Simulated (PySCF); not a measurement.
CH4O4Si, SMILES O=C(O)[SiH](O)O. Heavy atoms are numbered as in [O:1]=[C:2]([OH:3])[SiH:4]([OH:5])[OH:6]. Hydrogens are named by the atom that carries them.

The structure is a stationary point at PBE0-D3(BJ)/def2-SVP. Other conformers were not sampled.

Method: PBE0/def2-TZVP (PySCF).

ESP charges are fitted to the potential on shells at 1.4 to 2.0 van der Waals radii. Atomic charges (e), one atom of each kind:

```csv
atom,IAO,ESP fit,Mulliken,meta-Löwdin
O1,-0.46,-0.49,-0.34,-0.46
C2,0.27,0.46,0.20,0.29
O3 (OH),-0.47,-0.56,-0.35,-0.44
Si4 (SiH),1.30,0.73,0.57,1.15
O5 (OH),-0.81,-0.66,-0.52,-0.75
H on O3,0.37,0.45,0.32,0.35
H on Si4,-0.16,-0.11,-0.04,-0.12
H on O5,0.38,0.41,0.34,0.36
```

Computed Mayer and Wiberg (Löwdin basis) orders of the bonds:
```
bond    Mayer  Wiberg
------  -----  ------
O1–C2    1.93    2.68
C2–O3    1.21    1.87
C2–Si4   0.89    0.94
Si4–O5   1.25    1.69
Si4–O6   1.24    1.69
```
